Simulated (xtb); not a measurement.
ClGa, triplet, from a rough starting geometry (GFN-xTB shapes and energies of metal compounds can be far from the true ones) (the spin is typed, not shown lowest).

Here is a job for xtb.
```
$ xtb mol.xyz --gfn 2 --uhf 2 --opt vtight --json

# file mol.xyz
2

Ga    -0.61815405    -0.58546965    -0.60405372
Cl     0.67249847     0.55605614     0.63410617
```

Task: Give the dipole moment at the level GFN2-xTB (xtb).

Result: 0.19 D

Task: Estimate the total energy at the end of the optimisation that GFN2-xTB returns for this input.

Result: -5.6104 Eh
